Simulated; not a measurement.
Values are calculated unless marked as measured or tabulated.
Gd2+, 62 electrons, occupied as [Xe] 4f7 5d1 (the NIST ground configuration). Code: a radial shooting solver on a logarithmic mesh with Libxc functionals. Model: Dirac Kohn-Sham, PBE, spin-unpolarised, spherical densities, point nucleus; open shells are shared between the two j in proportion to 2j + 1.

Spin-orbit splittings of the eigenvalues, e(l+1/2) - e(l-1/2), with zeta = 2 splitting/(2l+1) and mean radii in bohr:

shell,occ.,splitting (eV),zeta (eV),<r> j=l-1/2,<r> j=l+1/2
2p,6,695.9,463.9,0.07746,0.08430
3p,6,142.8,95.17,0.2336,0.2467
3d,10,31.10,12.44,0.2187,0.2228
4p,6,31.77,21.18,0.5647,0.5942
4d,10,5.744,2.298,0.6300,0.6404
4f,7,0.7575,0.2164,0.8549,0.8670
5p,6,4.380,2.920,1.489,1.581
5d,1,0.3593,0.1437,2.341,2.390
6p,0,0.5619,0.3746,4.025,4.208

The calculation behind this took 0.25 s of wall time on one thread (processor not recorded).
